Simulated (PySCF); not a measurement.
Caution: the highest occupied level lies above zero, a sign of self-interaction error and of too few diffuse functions.

```xyz
6

C     -0.6469    -0.0278    -0.0404
Al     1.2950    -0.5433    -0.3726
H     -0.9016    -0.0803     1.0247
H     -1.3266    -0.7023    -0.5713
H     -0.8593     0.9898    -0.3886
H      2.4394     0.3639     0.3482
```

Charge -1, multiplicity 3.

**Question.** Give the Mulliken and meta-Löwdin atomic charges from PySCF with B3LYP-D3(BJ)/def2-TZVPD.

**Answer.** 
| atom | Mulliken (e) | meta-Löwdin (e) |
|---|---|---|
| C1 | -0.58 | -0.62 |
| Al2 | -0.82 | -0.45 |
| H3 | 0.14 | 0.08 |
| H4 | 0.19 | 0.09 |
| H5 | 0.14 | 0.08 |
| H6 | -0.09 | -0.18 |
